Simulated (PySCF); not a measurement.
Someone meant to run DF-MP2/cc-pVDZ (PySCF) on CH$_{3}$Si, charge +1, singlet, at a GFN2-xTB geometry (a state made from the parent by changing its charge).

PySCF was given this input:
```python
from pyscf import gto, scf, mp

mol = gto.M(
    atom='''
C    -1.13793229    0.13191683    0.00671809
Si    0.58655276   -0.06799717   -0.00346287
H    -1.80853510   -0.70220296    0.19841082
H    -1.60211491    1.09758865   -0.17827513
H     2.02650507   -0.23492621   -0.01196402
''',
    basis='cc-pvdz',
    charge=1,
    verbose=3,
)

mf = scf.RHF(mol)
mf = mf.density_fit(auxbasis='def2-universal-jkfit')
mf.kernel()

pt = mp.MP2(mf)
pt.kernel()
print('E(MP2) = %.10f' % pt.e_tot)
```

Output, abridged:

```
converged SCF energy = -328.143377275056
E(DFRMP2) = -328.369926502846  E_corr = -0.226549227789826
E(SCS-DFRMP2) = -328.374068060811  E_corr = -0.230690785754588
E(MP2) = -328.3699265028
```

Task: What went wrong, and how is it mended?

Result: frozen was left out, so core electrons are correlated in a valence basis. The run ends without an error, but with the wrong result: -328.36993 Eh against -328.36086 Eh for the correct input (-5.69 kcal/mol). Signs: MP2 correlation energy -0.2265 Eh in place of -0.2175 Eh. Mend: frozen=6.
```diff
-pt = mp.MP2(mf)
+pt = mp.MP2(mf, frozen=6)
 pt.kernel()
```
